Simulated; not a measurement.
Results of a calculation; reference values are marked as such.
At56+, configuration [Ar] 3d10 4s1. Code: a radial shooting solver on a logarithmic mesh with Libxc functionals. Model: non-relativistic Kohn-Sham, TPSS, spin-polarised, spherical densities, point nucleus; open shells are filled with parallel spins first (spin-orbit coupling, left out, can overturn this in heavy ions); meta-GGA in the generalised Kohn-Sham scheme; relativity is left out, which matters for an element this heavy.

Normalised radial functions P(r) = r R(r), r in bohr:

```
   r/bohr * 3s down (the largest magnitude, 2.69, reaches the edge; | marks zero)
 0.001362                             |  *
 0.001535                             |  *
 0.001731                             |   *
 0.001952                             |   *
   0.0022                             |    *
 0.002481                             |    *
 0.002797                             |     *
 0.003154                             |     *
 0.003556                             |      *
 0.003977                             |      *
 0.004485                             |       *
 0.005056                             |       *
 0.005701                             |        *
 0.006428                             |        *
 0.007247                             |        *
 0.008171                             |         *
 0.009213                             |         *
  0.01039                             |        *
  0.01171                             |        *
  0.01321                             |       *
  0.01477                             |      *
  0.01665                             |     *
  0.01878                             |   *
  0.02117                             | *
  0.02387                            *|
  0.02691                         *   |
  0.03035                      *      |
  0.03421                   *         |
  0.03858                *            |
  0.04349              *              |
  0.04865             *               |
  0.05485             *               |
  0.06185               *             |
  0.06973                  *          |
  0.07862                       *     |
  0.08864                             *
  0.09995                             |      *
   0.1127                             |            *
   0.1271                             |                   *
   0.1433                             |                       *
   0.1615                             |                          *
   0.1807                             |                          *
   0.2037                             |                        *
   0.2297                             |                    *
    0.259                             |               *
    0.292                             |          *
   0.3292                             |      *
   0.3712                             |   *
   0.4185                             | *
   0.4718                             |*
    0.532                             *
    0.595                             *
   0.6709                             *
   0.7564                             *
   0.8529                             *
   0.9616                             *
    1.084                             *
```

3s down: eigenvalue -6493.0 eV, 2 radial nodes at r = 0.0229, 0.0893 bohr, <r> = 0.183 bohr, 90 % of the charge inside 0.265 bohr.

Time and hardware: the calculation behind this needed 0.13 s of wall time on one thread (processor not recorded).
